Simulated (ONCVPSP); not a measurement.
Building the ONCV potential for manganese (PBE, non-relativistic).

* Element: manganese (Mn)
* Generator: ONCVPSP 4.0.1
* Type: optimised norm-conserving Vanderbilt (ONCV)
* Functional: PBE
* Relativity: non-relativistic
* Frozen core: [Ar]
* Valence charge: 7
* Reference configuration: 3d5 4s2
* Partial waves: 4s: rc 2.05 bohr, ncon 4, nbas 8, qcut 2.8 1/bohr, 1 projector; p scattering state at 0.13 Ha: rc 1.65 bohr, ncon 3, nbas 8, qcut 5.7 1/bohr, 3 projectors, debl 3.7 Ha; 3d: rc 1.50 bohr, ncon 3, nbas 8, qcut 11.1 1/bohr, 2 projectors, debl 3.4 Ha
* Local potential: polynomial inside 1.50 bohr (lpopt 5, dvloc0 -1 Ha)
* Core correction: Teter function, fcfact 4.5, rcfact 1.3

All-electron outer shells of the reference configuration (PBE, non-relativistic, ld1.x):

| shell | level (eV) | outermost node (bohr) | outermost maximum (bohr) |
| --- | --- | --- | --- |
| 3p | -54.29 | 0.31 | 0.75 |
| 3d | -7.01 | – | 0.76 |
| 4s | -5.03 | 1.06 | 2.54 |

**Question.** Is a potential produced?

**Answer.** No. ONCVPSP 4.0.1 stopped with "ERROR pspot: first pseudo wave function has node, program will stop": the optimised pseudo-wave of the first projector has a node, so the radial equation cannot be inverted for a potential. It happened in the p channel.

Time and hardware: the ONCVPSP run behind this lasted 0.72 s of wall time on one thread (processor not recorded).
